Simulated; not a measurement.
CH₇Si₂, charge +1, singlet, at a GFN2-xTB geometry (a state made from the parent by changing its charge); MP2/STO-3G run with an electronic-structure code.

The input:
Input:
```yaml
crystal:
  periodic: [false, false, false]
  atoms:
    - {symbol: Si, position_ang: [1.62280007, 0.32618067, -0.17623239]}
    - {symbol: C, position_ang: [0.09040904, -0.65242915, -0.48398926]}
    - {symbol: Si, position_ang: [-1.58603778, -0.01079741, 0.38995430]}
    - {symbol: H, position_ang: [2.51182402, 0.05970320, 0.94661269]}
    - {symbol: H, position_ang: [2.00416292, 1.46640307, -0.99879399]}
    - {symbol: H, position_ang: [-0.13260622, -0.69193655, -1.55384696]}
    - {symbol: H, position_ang: [0.22063429, -1.68534582, -0.14905943]}
    - {symbol: H, position_ang: [-2.60247708, -0.97497741, -0.00818832]}
    - {symbol: H, position_ang: [-1.78291980, 1.33434507, -0.14118041]}
    - {symbol: H, position_ang: [-1.27574459, -0.00898211, 1.81628538]}
basis:
  gaussian:
    orbitals: STO-3G
total_charge: 1
magnetization: {spin_polarized: false}
correlation: {method: mp2, electrons: outside_noble_gas}
accuracy: high
```

Q: What does the program print? Leave out banner, timings and long lists.

A: 
```
Functional definition: HF
589 factors; integrals over basis functions are off by at most 2.0e-9 eV
mean field evaluation 1: about -16665.5395 eV, gradient 1.7e1 eV
mean field evaluation 2: about -16665.5754 eV, gradient 1.7e1 eV
mean field evaluation 4: about -16666.6887 eV, gradient 1.4e0 eV
mean field evaluation 8: about -16666.6976 eV, gradient 2.0e-2 eV
mean field -16666.69756642 eV, -612.4898384727 hartree, gradient 9.0e-8 eV, S^2 0.000000; 0 other end points of the search recorded, 0 dependent functions left out
11 core orbitals not correlated
reference -16666.69756642 eV, -612.4898384727 hartree; 9, 9 occupied and 10, 10 virtual orbitals, 589 factors
second order -3.64846802 eV of doubles, -0.00000000 eV of singles
Total energy: -16670.34603445 eV, -612.6239171995 hartree
```
